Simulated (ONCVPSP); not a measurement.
**Configuration tests for calcium (ONCV)**

```
Element                 : calcium
Generator               : ONCVPSP 4.0.1
Type                    : optimised norm-conserving Vanderbilt (ONCV)
Functional              : BLYP
Relativity              : fully relativistic
Frozen core             : [Ar]
Valence charge          : 2
Reference configuration : 4s2
Partial waves           : 4s: rc 3.65 bohr, ncon 4, nbas 8, qcut 2.1 1/bohr, 2 projectors, debl 1.1 Ha; p scattering state at 0.14 Ha: rc 3.65 bohr, ncon 4, nbas 9, qcut 2.6 1/bohr, local; d scattering state at 0.02 Ha: rc 3.75 bohr, ncon 4, nbas 7, qcut 3 1/bohr, 2 projectors, debl 0.4 Ha
Local potential         : the p channel
Core correction         : none
```

Open shells are filled in proportion to 2j + 1.

In the p channel the program set the typed energies aside and used 0.050 Ha (j = l + 1/2; the other j can differ). In the d channel the program set the typed energies aside and used -0.067, 0.333 Ha (j = l + 1/2; the other j can differ).

Energies are relative to the spin-unpolarised reference configuration 4s2; without spin polarisation the order of configurations can differ from experiment. Not all tests gave a result: 1 of 4 tests not solved or not reliable. The p channel is local and has no spin–orbit splitting in the pseudo-atom.

```json
{"valence configuration": "4s1", "charge": "+1", "ΔE all-electron (eV)": "6.230", "error AE − PS (meV)": "+39"}
{"valence configuration": "4s1.5", "charge": "+0.5", "ΔE all-electron (eV)": "2.442", "error AE − PS (meV)": "+5.9"}
{"valence configuration": "4s1 4p1", "charge": "0", "ΔE all-electron (eV)": "2.472", "error AE − PS (meV)": "+19"}
```

Timing: the ONCVPSP run behind this needed 6.4 s of wall time on one thread (processor not recorded).
